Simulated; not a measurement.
The numbers below are computed, except where a source is named.
Task: Coherent X-ray form factor from a spherical all-electron density. Level of theory: scalar-relativistic Kohn-Sham, PBE, spin-polarised, spherical densities, finite nucleus; Fermi nuclear charge, rms radius of each element as measured or else 0.836 A^(1/3) + 0.57 fm (a radial shooting solver on a logarithmic mesh with Libxc functionals).

sin(theta)/lambda (1/angstrom)  f0 (electrons)
0.05                                    82.452
0.1                                     80.870
0.15                                    78.432
0.2                                     75.380
0.25                                    71.974
0.3                                     68.442
0.4                                     61.615
0.5                                     55.555
0.6                                     50.315
0.8                                     41.824
1                                       35.362
1.25                                    29.160
1.5                                     24.261
2                                       17.609

The species is in the configuration that NIST lists as its ground one. Which atom or ion scatters so?

Result: The uranium ion U9+, [Hg] 6p3. Extrapolating in s^2 from the first two rows gives f0(0) = 83.0, near the electron count 83; among species with that count, the fall with angle is slower the higher Z, and the table is that of Z = 92.

The run behind this took 0.31 s on one thread (processor not recorded).
